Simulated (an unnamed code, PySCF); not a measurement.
Reaction R1 + R2 → P1, each structure at its B3LYP-D3(BJ)/def2-TZVP stationary point, reached from a drawn start (curvature not checked).
R1: C3H9Al (SMILES [CH3][Al]([CH3])[CH3]), charge 0, multiplicity 1.
P1, C3H11AlO (SMILES O.[CH3][Al]([CH3])[CH3]) (charge 0, multiplicity 1):
```tsv
atom	x (Å)	y (Å)	z (Å)
Al	0.0967	-0.0052	-0.1661
C	-0.0836	1.9670	-0.1069
C	1.8976	-0.7602	-0.4223
C	-1.4527	-1.0596	-0.8093
H	0.0795	2.4020	-1.0986
H	0.6527	2.4420	0.5519
H	-1.0768	2.3022	0.2122
H	2.2222	-0.6635	-1.4640
H	1.9415	-1.8263	-0.1787
H	2.6521	-0.2548	0.1884
H	-1.4897	-1.0677	-1.9038
H	-1.4075	-2.1117	-0.5047
H	-2.4171	-0.6604	-0.4758
O	-0.2321	-0.3261	1.8531
H	-1.0082	-0.8826	2.0000
H	-0.3746	0.5050	2.3248
```
R2: H2O (SMILES O), charge 0, multiplicity 1.

P less R. No zero-point or thermal terms. One arrangement of each flexible species, with no search for the lowest. No counterpoise correction.

Cores are frozen in the correlated methods.

The values were computed with the unnamed code (Gaussian basis) for Hartree–Fock, density functionals and correlated methods; PySCF for M06-2X and the D3/D4 terms. No computed number here is a measurement.

```json
[
 {"level": "HF/aug-cc-pV(Q+d)Z", "reaction energy (kcal/mol)": "-13.77"},
 {"level": "PBE/def2-TZVPPD", "reaction energy (kcal/mol)": "-13.86"},
 {"level": "PBE-D3(BJ)/def2-TZVPPD", "reaction energy (kcal/mol)": "-15.63"},
 {"level": "BLYP-D3(BJ)/def2-TZVPPD", "reaction energy (kcal/mol)": "-14.19"},
 {"level": "PBE0/def2-TZVPPD", "reaction energy (kcal/mol)": "-15.31"},
 {"level": "M06-2X/def2-TZVPPD", "reaction energy (kcal/mol)": "-18.44"},
 {"level": "MP2/aug-cc-pV(D+d)Z", "reaction energy (kcal/mol)": "-17.36"},
 {"level": "CCSD/aug-cc-pV(D+d)Z", "reaction energy (kcal/mol)": "-16.94"},
 {"level": "CCSD(T)/aug-cc-pV(D+d)Z", "reaction energy (kcal/mol)": "___"}
]
```

What belongs in the gaps?


- CCSD(T)/aug-cc-pV(D+d)Z, reaction energy (kcal/mol): -17.45

The unnamed code is a first-principles code.
